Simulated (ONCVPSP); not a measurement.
# Building the ONCV potential for potassium (PBE, scalar-relativistic).

potassium (K), optimised norm-conserving Vanderbilt (ONCV), made with ONCVPSP 4.0.1 (PBE, scalar-relativistic). Core [Ne] 3s2, reference 3p6 4s1. Waves: 4s: rc 4.00 bohr, ncon 4, nbas 7, qcut 1.8 1/bohr, 2 projectors, debl 1.7 Ha; 3p: rc 1.75 bohr, ncon 5, nbas 10, qcut 9.9 1/bohr, 2 projectors, debl 3.8 Ha; d scattering state at 0.32 Ha: rc 3.95 bohr, ncon 4, nbas 8, qcut 2.9 1/bohr, 2 projectors, debl 0.8 Ha. Local part: polynomial inside 1.15 bohr (lpopt 5, dvloc0 0 Ha). Core correction: none.

(1) Does the generator finish with these settings?

Results:

(1) No. ONCVPSP 4.0.1 stopped with "ERROR pspot: first pseudo wave function has node, program will stop": the optimised pseudo-wave of the first projector has a node, so the radial equation cannot be inverted for a potential. It happened in the d channel.

Cost: the ONCVPSP run behind this lasted 1.5 s of wall time on one thread (processor not recorded).
